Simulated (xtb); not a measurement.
xtb input (GFN2-xTB):

```bash
xtb mol.xyz --gfn 2 --sp --chrg 0 --uhf 1
```
mol.xyz:
```
5

C      0.05865618    -0.88037539     0.07896597
C     -1.20765746    -0.54490941     0.10147258
F     -1.80648215     0.60630057     0.02029001
Cl     1.33991758     0.29425739    -0.08387619
H      0.37374817    -1.90737191     0.16065381
```

Output:

```
-----------------------------------------------------------
     |                   =====================                   |
     |                           x T B                           |
     |                   =====================                   |
     |                         S. Grimme                         |
     |          Mulliken Center for Theoretical Chemistry        |
     |                    University of Bonn                     |
      -----------------------------------------------------------

   xtb is free software: you can redistribute it and/or modify it under
   the terms of the GNU Lesser General Public License as published by
   the Free Software Foundation, either version 3 of the License, or
   (at your option) any later version.

   xtb is distributed in the hope that it will be useful,
   but WITHOUT ANY WARRANTY; without even the implied warranty of
   MERCHANTABILITY or FITNESS FOR A PARTICULAR PURPOSE.  See the
   GNU Lesser General Public License for more details.

   Cite this work as:
   * C. Bannwarth, E. Caldeweyher, S. Ehlert, A. Hansen, P. Pracht,
     J. Seibert, S. Spicher, S. Grimme, WIREs Comput. Mol. Sci., 2020, 11,
     e01493. DOI: 10.1002/wcms.1493

   for GFN2-xTB:
   * C. Bannwarth, S. Ehlert and S. Grimme., J. Chem. Theory Comput., 2019,
     15, 1652-1671. DOI: 10.1021/acs.jctc.8b01176
   for GFN1-xTB:
   * S. Grimme, C. Bannwarth, P. Shushkov, J. Chem. Theory Comput., 2017,
     13, 1989-2009. DOI: 10.1021/acs.jctc.7b00118
   for GFN0-xTB:
   * P. Pracht, E. Caldeweyher, S. Ehlert, S. Grimme, ChemRxiv, 2019, preprint.
     DOI: 10.26434/chemrxiv.8326202.v1
   for GFN-FF:
   * S. Spicher and S. Grimme, Angew. Chem. Int. Ed., 2020, 59, 15665-15673.
     DOI: 10.1002/anie.202004239

   for ALPB and GBSA implicit solvation:
   * S. Ehlert, M. Stahn, S. Spicher, S. Grimme, J. Chem. Theory Comput.,
     2021, 17, 4250-4261. DOI: 10.1021/acs.jctc.1c00471

   for ddCOSMO and CPCM-X implicit solvation:
   * M. Stahn, S. Ehlert, S. Grimme, J. Phys. Chem. A,
     2023, XX, XXXX-XXXX. DOI: 10.1021/acs.jpca.3c04382

   for DFT-D4:
   * E. Caldeweyher, C. Bannwarth and S. Grimme, J. Chem. Phys., 2017,
     147, 034112. DOI: 10.1063/1.4993215
   * E. Caldeweyher, S. Ehlert, A. Hansen, H. Neugebauer, S. Spicher,
     C. Bannwarth and S. Grimme, J. Chem. Phys., 2019, 150, 154122.
     DOI: 10.1063/1.5090222
   * E. Caldeweyher, J.-M. Mewes, S. Ehlert and S. Grimme, Phys. Chem. Chem. Phys.
     2020, 22, 8499-8512. DOI: 10.1039/D0CP00502A

   for sTDA-xTB:
   * S. Grimme and C. Bannwarth, J. Chem. Phys., 2016, 145, 054103.
     DOI: 10.1063/1.4959605

   in the mass-spec context:
   * V. Asgeirsson, C. Bauer and S. Grimme, Chem. Sci., 2017, 8, 4879.
[...]
      -------------------------------------------------------------
                  HL-Gap            0.1452470 Eh            3.9524 eV
             Fermi-level           -0.3572085 Eh           -9.7201 eV

 SCC (total)                   0 d,  0 h,  0 min,  0.002 sec
 SCC setup                      ...        0 min,  0.000 sec (  2.520%)
 Dispersion                     ...        0 min,  0.000 sec (  0.884%)
 classical contributions        ...        0 min,  0.000 sec (  0.504%)
 integral evaluation            ...        0 min,  0.000 sec ( 16.072%)
 iterations                     ...        0 min,  0.001 sec ( 52.409%)
 molecular gradient             ...        0 min,  0.001 sec ( 24.758%)
 printout                       ...        0 min,  0.000 sec (  2.636%)

         :::::::::::::::::::::::::::::::::::::::::::::::::::::
         ::                     SUMMARY                     ::
         :::::::::::::::::::::::::::::::::::::::::::::::::::::
         :: total energy             -13.939768012038 Eh    ::
         :: gradient norm              0.035723275299 Eh/a0 ::
         :: HOMO-LUMO gap              3.952373215871 eV    ::
         ::.................................................::
         :: SCC energy               -14.034114860224 Eh    ::
         :: -> isotropic ES            0.006846622059 Eh    ::
         :: -> anisotropic ES          0.000440300851 Eh    ::
         :: -> anisotropic XC         -0.000230565656 Eh    ::
         :: -> dispersion             -0.002291344261 Eh    ::
         :: repulsion energy           0.094346848186 Eh    ::
         :: add. restraining           0.000000000000 Eh    ::
         :: total charge               0.000000000000 e     ::
         :::::::::::::::::::::::::::::::::::::::::::::::::::::

           -------------------------------------------------
          |                Property Printout                |
           -------------------------------------------------

    * Orbital Energies and Occupations

         #    Occupation            Energy/Eh            Energy/eV
      -------------------------------------------------------------
         1        2.0000           -1.0714638             -29.1560
         2        2.0000           -0.8642216             -23.5167
         3        2.0000           -0.6700405             -18.2327
         4        2.0000           -0.6131967             -16.6859
         5        2.0000           -0.5705532             -15.5255
         6        2.0000           -0.5698550             -15.5065
         7        2.0000           -0.5525626             -15.0360
         8        2.0000           -0.5259913             -14.3130
         9        2.0000           -0.4854141             -13.2088
        10        2.0000           -0.4396585             -11.9637
        11        2.0000           -0.4194146             -11.4129
        12        1.0000           -0.3848889             -10.4734 (HOMO)
Note: The following floating-point exceptions are signalling: IEEE_UNDERFLOW_FLAG IEEE_DENORMAL
normal termination of xtb
        13                         -0.2396418              -6.5210 (LUMO)
        14                         -0.1482667              -4.0345
        15                         -0.0027345              -0.0744
        16                          0.0014502               0.0395
        17                          0.0017204               0.0468
        18                          0.0110458               0.3006
        19                          0.0639357               1.7398
        20                          0.1431591               3.8956
        21                          0.3100761               8.4376
        22                          0.6232640              16.9599
      -------------------------------------------------------------
                  HL-Gap            0.1452470 Eh            3.9524 eV
             Fermi-level           -0.3572085 Eh           -9.7201 eV

     #   Z          covCN         q      C6AA      α(0)
     1   6 C        2.797     0.018    27.594     8.605
     2   6 C        1.806     0.093    28.872     8.683
     3   9 F        0.785    -0.100    10.257     3.783
     4  17 Cl       0.931    -0.110   102.562    15.493
     5   1 H        0.926     0.099     1.790     2.092

 Mol. C6AA /au·bohr⁶  :        634.341686
 Mol. C8AA /au·bohr⁸  :      19599.432132
 Mol. α(0) /au        :         38.656861

Wiberg/Mayer (AO) data.
largest (>0.10) Wiberg bond orders for each atom

 ---------------------------------------------------------------------------
     #   Z sym  total        # sym  WBO       # sym  WBO       # sym  WBO
 ---------------------------------------------------------------------------
     1   6 C    3.907 --     2 C    1.943     5 H    0.957     4 Cl   0.908
     2   6 C    3.312 --     1 C    1.943     3 F    1.166     4 Cl   0.194
     3   9 F    1.315 --     2 C    1.166
     4  17 Cl   1.149 --     1 C    0.908     2 C    0.194
     5   1 H    0.990 --     1 C    0.957
 ---------------------------------------------------------------------------

Topologies differ in total number of bonds
Writing topology from bond orders to xtbtopo.mol

molecular dipole:
                 x           y           z       tot (Debye)
 q only:       -0.074      -0.660       0.064
   full:        0.086      -0.500       0.043       1.295
molecular quadrupole (traceless):
                xx          xy          yy          xz          yz          zz
 q only:       -1.984       0.300       1.940       0.057      -0.190       0.043
  q+dip:       -1.166      -0.028       1.368       0.043      -0.145      -0.203
   full:       -1.537       0.896       1.449      -0.015      -0.165       0.088

           -------------------------------------------------
          | TOTAL ENERGY              -13.939768012038 Eh   |
          | GRADIENT NORM               0.035723275299 Eh/α |
          | HOMO-LUMO GAP               3.952373215871 eV   |
           -------------------------------------------------

------------------------------------------------------------------------
------------------------------------------------------------------------
 total:
 SCF:
```
